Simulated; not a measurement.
All-electron atom: neutral meitnerium in [Rn] 5f14 6d6 7s2 7p1 (a chosen configuration; the ground configuration is not known). Method: scalar-relativistic Kohn-Sham, PBEsol, spin-polarised, spherical densities, finite nucleus; open shells are filled with parallel spins first (spin-orbit coupling, left out, can overturn this in heavy ions); Fermi nuclear charge, rms radius 6.02 fm (estimated from 0.836 A^(1/3) + 0.57 fm); computed with a radial shooting solver on a logarithmic mesh with Libxc functionals.

Unscreened Slater integrals over Kohn-Sham orbitals (hartree). They are taken over the spin-up orbitals.

integral,value
"F0(7p,7p)",0.22064
"F2(7p,7p)",0.11656
"F0(7p,6d)",0.27461
"F2(7p,6d)",0.090725
"G1(7p,6d)",0.048998
"G3(7p,6d)",0.036443
"F0(7p,7s)",0.26175
"G1(7p,7s)",0.12269
"F0(6d,6d)",0.47965
"F2(6d,6d)",0.25228
"F4(6d,6d)",0.16765
"F0(6d,7s)",0.39545
"G2(6d,7s)",0.14347
"F0(7s,7s)",0.35240

Derived for the open shells (J is the average intra-shell exchange parameter used in DFT+U). 6d: Racah B = F2/49 - 5 F4/441 = 0.003248 hartree, C = 35 F4/441 = 0.01331 hartree, C/B = 4.10, F4/F2 = 0.665, J = (F2 + F4)/14 = 0.02999 hartree. 7p: J = F2/5 = 0.02331 hartree.

The calculation behind this took 0.5 s of wall time on one thread (processor not recorded).
